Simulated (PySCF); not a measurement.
## Correlation energy of Po²⁺ (polonium, charge +2)

Starting occupation: [Xe] 4f14 5d10 6s2 6p2, 6p1/2 with m_j = -1/2, +1/2. All numbers are calculated (PySCF 2.14, X2C-1e with screened-nucleus spin-orbit coupling, Gaussian nucleus, in x2c-TZVPPall-2c with one added diffuse shell each of s, p, d, f type (12s12p10d4f, 126 functions)). Frozen: [Xe] 4f14; 14 electrons correlated; the 42 highest virtual spinors left out.

MP2 pair energies summed by pair of shells (mhartree):

| pair | energy | share (%) |
| --- | --- | --- |
| 5d3/2-5d5/2 | -114.28 | 28.3 |
| 5d5/2-5d5/2 | -85.01 | 21.0 |
| 5d5/2-6s1/2 | -46.71 | 11.6 |
| 5d3/2-5d3/2 | -35.20 | 8.7 |
| 5d5/2-6p1/2 | -29.43 | 7.3 |
| 5d3/2-6s1/2 | -29.01 | 7.2 |
| 5d3/2-6p1/2 | -18.85 | 4.7 |
| 6p1/2-6s1/2 | -18.60 | 4.6 |
| 6s1/2-6s1/2 | -13.87 | 3.4 |
| 6p1/2-6p1/2 | -13.09 | 3.2 |

Total MP2 correlation energy: -404.06 mhartree.

The virtual space was cut to 110 spinors, which keep -403.93 of the -404.06 mhartree of MP2 correlation.

```json
{"level": "CCSD", "correlation energy (mhartree)": "-381.84"}
{"level": "(T)", "correlation energy (mhartree)": "-6.32"}
{"level": "CCSD(T)", "correlation energy (mhartree)": "-388.16"}
```

Diagnostics: T1 = 0.0038, largest double amplitude 0.098.

Problem. Is a single reference adequate?

Solution. Mostly. T1 lies below 0.03, but a double amplitude of this size points to a near-degeneracy that CCSD handles and MP2 describes poorly.

This basis was not built for core-valence correlation, so the inner-shell part is incomplete.

Of two timed runs behind this, the shorter took 0.44 s of wall time and the longer 11 min, on 4 threads of Arm Neoverse V2. The hosts were shared, so the times are rough. Work shared with other runs, such as the integrals, isn't counted.
